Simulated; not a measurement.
Calculated with an electronic-structure code (gas phase, PBE0-D4/def2-TZVP geometries, no zero-point term in ΔE). CCSD(T)/CBS is the MP2 limit (def2-TZVPP, def2-QZVPP) plus CCSD(T) − MP2 in def2-TZVPP, frozen cores. This one scheme is used for every species. Functionals use def2-TZVPP. B3LYP here is the variant with VWN-RPA as its local correlation; programs differ in this. Each species was taken in one conformer, which may not be the lowest.

Consider the formal exchange of groups at a B–N bond: `NB1OCO1` + SiH₄ → `[SiH3]B1OCO1` + NH₃.

| species | B3LYP-D4 energy (Eh) |
| --- | --- |
| `NB1OCO1` | -270.79539 |
| SiH₄ | -291.91967 |
| `[SiH3]B1OCO1` | -506.08151 |
| NH₃ | -56.58929 |

**Question.** Work out ΔE.

**Answer.** ΔE = (-506.08151) + (-56.58929) − (-270.79539) − (-291.91967) = 0.04426 Eh = +27.8 kcal/mol. CCSD(T)/CBS gives +26.3 kcal/mol.

Largest T1 diagnostic among the species: 0.015.

From PBE to PBE0 (25 % exact exchange), in def2-TZVPP and without D4, ΔE moves by +1.9 kcal/mol. In def2-TZVPP, CCSD(T) changes the Hartree–Fock value by −5.7 kcal/mol (the triples alone add −0.9 kcal/mol) and MP2 changes it by −4.4 kcal/mol.

Wall times of runs on species here (4 to 10 atoms): PBE0-D4/def2-TZVPP single point (4 runs), 0.45 to 2.6 s each; CCSD(T)/def2-TZVPP single point (4 runs), 1 to 95 s each. They ran on 2 to 4 threads of AMD EPYC 7R13 or Arm Neoverse V2 (where recorded). Some hosts were shared, and the program was a development build.
